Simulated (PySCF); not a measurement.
Al₂Cl₆, singlet, at a GFN2-xTB geometry (such geometries of metal compounds can be far from the true shape). Base run: M062X/STO-3G run with PySCF.

The PySCF input:
```python
from pyscf import gto, scf, dft

mol = gto.Mole()
mol.atom = '''
    Al    1.624328   -0.000840    0.002051
    Al   -1.624328    0.000840   -0.002051
    Cl    0.000802    1.553454    0.000693
    Cl    2.468503   -0.002098    1.844368
    Cl    2.473155   -0.000457   -1.838127
    Cl   -0.000802   -1.553454   -0.000693
    Cl   -2.473155    0.000457    1.838127
    Cl   -2.468503    0.002098   -1.844368
'''
mol.basis = 'sto-3g'
mol.charge = 0
mol.spin = 0
mol.verbose = 4
mol.build()

mf = dft.RKS(mol)
mf.xc = 'm062x'
mf.kernel()
```

Each row names what was changed in the base input (with any setting that the change needs).

```csv
change,ΔE vs base (mEh),grid points,electrons on the grid
base,0.000,151640,128.00000
"grids.atom_grid = (150, 974)",-0.099,591840,128.00000
grids.radi_method = gauss_chebyshev,-0.653,147584,128.00000
grids.prune = dft.gen_grid.sg1_prune,1.269,51704,128.00031
grids.level = 7,-0.110,684104,128.00000
grids.level = 4,0.167,229520,127.99999
"grids.atom_grid = (30, 110)",225.1,19392,127.99512
grids.level = 2,0.119,94256,128.00001
"grids.atom_grid = (75, 302)",0.085,109200,128.00001
grids.radi_method = delley,0.060,154352,128.00000
grids.level = 5,-0.015,344384,128.00000
```
